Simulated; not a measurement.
All-electron atom: As+ in [Ar] 3d10 4s2 4p1.5 5p0.5 (fractional occupations, a model configuration). Calculated with a radial shooting solver on a logarithmic mesh with Libxc functionals: scalar-relativistic Kohn-Sham, r2SCAN, spin-polarised, spherical densities, finite nucleus; open shells are filled with parallel spins first; meta-GGA in the generalised Kohn-Sham scheme; Fermi nuclear charge, rms radius 4.0968 fm.

Normalised radial functions P(r) = r R(r), r in bohr:

| r | 4s down | 4p up |
|---|---|---|
| 0.005086 | 0.0673 | 0.0029 |
| 0.005921 | 0.0757 | 0.0039 |
| 0.006893 | 0.0847 | 0.0051 |
| 0.007961 | 0.0937 | 0.0066 |
| 0.009268 | 0.1036 | 0.0087 |
| 0.01079 | 0.1134 | 0.0114 |
| 0.01256 | 0.1229 | 0.0149 |
| 0.01462 | 0.1315 | 0.0194 |
| 0.01702 | 0.1385 | 0.0251 |
| 0.01982 | 0.1429 | 0.0323 |
| 0.02289 | 0.1438 | 0.0407 |
| 0.02664 | 0.1401 | 0.0515 |
| 0.03102 | 0.1303 | 0.0646 |
| 0.03611 | 0.1131 | 0.0800 |
| 0.04204 | 0.0873 | 0.0977 |
| 0.04894 | 0.0523 | 0.1173 |
| 0.05697 | 0.0083 | 0.1381 |
| 0.06579 | -0.0406 | 0.1577 |
| 0.0766 | -0.0968 | 0.1764 |
| 0.08917 | -0.1529 | 0.1901 |
| 0.1038 | -0.2021 | 0.1957 |
| 0.1208 | -0.2356 | 0.1890 |
| 0.1407 | -0.2445 | 0.1664 |
| 0.1638 | -0.2205 | 0.1249 |
| 0.1891 | -0.1633 | 0.0675 |
| 0.2202 | -0.0677 | -0.0100 |
| 0.2563 | 0.0554 | -0.0989 |
| 0.2984 | 0.1885 | -0.1889 |
| 0.3474 | 0.3067 | -0.2658 |
| 0.4045 | 0.3826 | -0.3144 |
| 0.4708 | 0.3926 | -0.3210 |
| 0.5438 | 0.3290 | -0.2808 |
| 0.633 | 0.1868 | -0.1884 |
| 0.737 | -0.0150 | -0.0521 |
| 0.8579 | -0.2468 | 0.1139 |
| 0.9988 | -0.4731 | 0.2920 |
| 1.163 | -0.6620 | 0.4631 |
| 1.354 | -0.7864 | 0.6066 |
| 1.563 | -0.8296 | 0.6996 |
| 1.82 | -0.7956 | 0.7403 |
| 2.119 | -0.6917 | 0.7189 |
| 2.466 | -0.5455 | 0.6402 |
| 2.871 | -0.3883 | 0.5206 |
| 3.343 | -0.2475 | 0.3845 |
| 3.891 | -0.1392 | 0.2568 |
| 4.494 | -0.0711 | 0.1588 |
| 5.232 | -0.0303 | 0.0850 |
| 6.091 | -0.0106 | 0.0401 |
| 7.091 | -0.0031 | 0.0174 |
| 8.255 | -0.0007 | 0.0065 |
| 9.61 | -0.0001 | 0.0019 |
| 11.19 | 0.0000 | 0.0004 |
| 12.92 | 0.0000 | 0.0001 |
| 15.04 | 0.0000 | 0.0000 |
| 17.51 | 0.0000 | 0.0000 |
| 20.38 | 0.0000 | 0.0000 |

4s down: eigenvalue -25.236 eV, 3 radial nodes at r = 0.0585, 0.240, 0.729 bohr, <r> = 1.84 bohr, 90 % of the charge inside 2.73 bohr. 4p up: eigenvalue -16.555 eV, 2 radial nodes at r = 0.216, 0.775 bohr, <r> = 2.21 bohr, 90 % of the charge inside 3.32 bohr.

Timing: the run behind this needed 0.23 s on one thread (processor not recorded).
